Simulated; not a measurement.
`C#[C][In]([CH3])[C]#C`, one more setting.

```yaml
crystal:
  periodic: [false, false, false]
  atoms:
    - {symbol: C, position_ang: [2.774629, -0.418036, -1.666768]}
    - {symbol: C, position_ang: [1.743559, -0.261028, -1.054084]}
    - {symbol: In, position_ang: [-0.009037, -0.001840, 0.058730]}
    - {symbol: C, position_ang: [-0.053935, -0.262713, 2.173870]}
    - {symbol: C, position_ang: [-1.701407, 0.523192, -1.052280]}
    - {symbol: C, position_ang: [-2.700277, 0.827377, -1.662859]}
    - {symbol: H, position_ang: [3.678922, -0.554401, -2.215465]}
    - {symbol: H, position_ang: [0.108151, -1.315505, 2.411947]}
    - {symbol: H, position_ang: [-1.012994, 0.052473, 2.582071]}
    - {symbol: H, position_ang: [0.748103, 0.315146, 2.634672]}
    - {symbol: H, position_ang: [-3.575704, 1.095344, -2.209834]}
basis:
  gaussian: {orbitals: x2c-TZVPPall}
hamiltonian: {xc: {name: PBE0}, dispersion: d4}
scf: {lower_state_search: light}
output: {forces: true}
```

```sh
$ dft run in.yaml --threads 4 --pin off --events-out ev --progress --plain --max-ram 10444MiB
```

Output, abridged:

```
Functional definition: PBE0
1877 factors; their error is unknown
mean field evaluation 1: about -165266.4388 eV, gradient 8.1e1 eV
mean field evaluation 2: about -165257.8405 eV, gradient 9.6e1 eV
mean field evaluation 4: about -165281.5965 eV, gradient 1.2e1 eV
mean field evaluation 8: about -165281.9479 eV, gradient 4.0e-1 eV
mean field evaluation 16: about -165282.3363 eV, gradient 5.4e-3 eV
mean field -165282.33632066 eV, -6074.0138273930 hartree, gradient 3.3e-5 eV, S^2 0.000000; 0 other end points of the search recorded, 0 dependent functions left out
reference -165282.33635777 eV, -6074.0138287565 hartree; 42, 42 occupied and 243, 243 virtual orbitals, 1877 factors
Total energy: -165282.52815391 eV, -6074.0208771348 hartree
Relativity: scalar
Atom 0 at     2.774629    -0.418036    -1.666768 Å, force    -0.006067     0.000851     0.000106 eV/Å
Atom 1 at     1.743559    -0.261028    -1.054084 Å, force     0.056921    -0.008821    -0.028824 eV/Å
Atom 2 at    -0.009037    -0.001840     0.058730 Å, force     0.001079     0.000534    -0.005713 eV/Å
Atom 3 at    -0.053935    -0.262713     2.173870 Å, force    -0.004105    -0.005254     0.056692 eV/Å
Atom 4 at    -1.701407     0.523192    -1.052280 Å, force    -0.054445     0.016188    -0.029121 eV/Å
Atom 5 at    -2.700277     0.827377    -1.662859 Å, force     0.005186    -0.001651    -0.000644 eV/Å
Atom 6 at     3.678922    -0.554401    -2.215465 Å, force    -0.024325     0.003604     0.015871 eV/Å
Atom 7 at     0.108151    -1.315505     2.411947 Å, force    -0.003432     0.027240    -0.004724 eV/Å
Atom 8 at    -1.012994     0.052473     2.582071 Å, force     0.026830    -0.009678    -0.008172 eV/Å
Atom 9 at     0.748103     0.315146     2.634672 Å, force    -0.020297    -0.016210    -0.010871 eV/Å
Atom 10 at    -3.575704     1.095344    -2.209834 Å, force     0.022653    -0.006805     0.015401 eV/Å
Dipole moment:    -0.005058    -0.027530     0.216433 e Å
```

Hardware: 4 threads of an AMD EPYC 7B13 on a shared host. Wall time 7 s, peak host memory 1.1 GiB.
